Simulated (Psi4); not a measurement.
Intended: thiooxirane (C$_{2}$H$_{4}$S), singlet, at a GFN2-xTB geometry, CCSD/3-21G run with Psi4.

Here is a job for Psi4.
```
memory 2 GB

molecule mol {
0 1
  C     0.011731   -0.727088   -0.798507
  S     0.002623   -0.013849    0.853379
  C    -0.016566    0.752614   -0.774407
  H    -0.888815   -1.259810   -1.072144
  H     0.930506   -1.224936   -1.077171
  H     0.882335    1.294024   -1.036144
  H    -0.936987    1.259150   -1.031117
symmetry d2h
}

set basis 3-21g
set reference rhf

energy('ccsd')
print_variables()
```

Output, abridged:

```
Traceback (most recent call last):
  File "psi4", line 375, in <module>
  File "<string>", line 15, in <module>
  File "site-packages/psi4/driver/molutil.py", line 288, in geometry

RuntimeError:
Fatal Error: User specified point group (D2h) is not a subgroup of the highest detected point group (C1). If this is because the symmetry increased, try to start the calculation again from the last geometry, after checking any symmetry-dependent input, such as DOCC.
The most recent 5 function calls were:

psi::PsiException::PsiException(std::__cxx11::basic_string<char, std::char_traits<char>, std::allocator<char> >, char const*, int)
psi::Molecule::update_geometry()

Printing out the relevant lines from the Psithon --> Python processed input file:
    from psi4.driver.wrapper_database import database, db, DB_RGT, DB_RXN
    from psi4.driver.wrapper_autofrag import auto_fragments
    psi4_io = core.IOManager.shared_object()
    core.set_memory_bytes(2000000000)

--> mol = geometry("""
    0 1
      C     0.011731   -0.727088   -0.798507
      S     0.002623   -0.013849    0.853379
      C    -0.016566    0.752614   -0.774407
      H    -0.888815   -1.259810   -1.072144

!----------------------------------------------------------------------------------!
!                                                                                  !
! Fatal Error: User specified point group (D2h) is not a subgroup of the highest   !
!     detected point group (C1). If this is because the symmetry increased, try to !
!     start the calculation again from the last geometry, after checking any       !
!     symmetry-dependent input, such as DOCC.                                      !
! The most recent 5 function calls were:                                           !
! psi::PsiException::PsiException(std::__cxx11::basic_string<char,                 !
!     std::char_traits<char>, std::allocator<char> >, char const*, int)            !
! psi::Molecule::update_geometry()                                                 !
!                                                                                  !
!----------------------------------------------------------------------------------!
```

Problem. Why isn't this the intended calculation, and what should change?

Solution. A point group was forced that the molecule lacks. The program stops before any SCF cycle: `Fatal Error: User specified point group (D2h) is not a subgroup of the highest`. Mend: drop the line.
```diff
-symmetry d2h
 }
```
The mended run converges to -473.42152 Eh.
